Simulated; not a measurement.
Reactions of C2H6BrFSi, SMILES `C[Si](C)(F)Br`.

Gas-phase electronic energies from the program, PBE0-D4/def2-TZVP geometries. CBS: MP2 limit from def2 TZ/QZ plus the TZ coupled-cluster correction, frozen cores. This one scheme is used for every species, atoms too. Functionals use def2-TZVPP. No spin–orbit coupling; open shells (•) take unrestricted orbitals. Spin–orbit coupling would lower the free atoms: a little for C, F, Si; clearly for Br. def2 core potentials past Kr. For Br, I, Se outer-core shells are correlated without core-valence functions, so the limit isn't a true one: a few kJ/mol of doubt a bond, and 10 to 20 or more in all where bonds break to atoms. Scalar relativity is left out up to krypton. One conformer a species, not always the lowest.

```tsv
reaction	PBE-D4 (kcal/mol)	CCSD(T)/CBS(def2) (kcal/mol)
`C[Si](C)(F)Br` + `C=C([SiH3])S` → `C=C([SiH3])SC` + `C[SiH](F)Br`	13.6	14.1
`C[Si](C)(F)Br` + `[AlH3]` → `C[Si](C)(F)[AlH2]` + HBr	26.7	30.8
`C[Si](C)(F)Br` + HI → `C[Si](C)(F)I` + HBr	2.5	2.8
`C[Si](C)(F)Br` + `BO[SiH2]B` → `B[Si](C)(C)F` + `BO[SiH2]Br`	4.7	4.1
`C[Si](C)(F)Br` → `FCC([SiH3])Br`	102.0	106.3
`C[Si](C)(F)Br` → Br• + 2 C• + F• + 6 H• + Si•	1010.5	1003.8
`C[Si](C)(F)Br` + `CN[SiH2]N` → `CN[SiH2]NC` + `C[SiH](F)Br`	22.0	23.0
`C[Si](C)(F)Br` → `CBr` + `C[Si]F`	86.6	89.5
`C[Si](C)(F)Br` + H₂Se → `C[Si](C)(F)[SeH]` + HBr	9.4	10.2
`C[Si](C)(F)Br` + H₂ → `C[SiH](F)Br` + CH₄	-2.3	-2.8
```

Largest T1 diagnostic: 0.014, for `C[Si]F`.

Wall times of runs on species here (2 to 15 atoms): PBE-D4/def2-TZVPP single point (21 runs), 0.1 to 7 s each on 2 to 4 threads, plus one NVIDIA H100 GPU for one of the runs; PBE0-D4/def2-TZVP vibrational analysis (15 runs), 0.15 s to 2.9 min each on 2 to 4 threads, plus one NVIDIA H100 GPU for one of the runs. They ran on various AMD EPYC, Arm Neoverse and Intel Xeon processors (where recorded). Some hosts and some GPUs were shared, and the program was a development build.
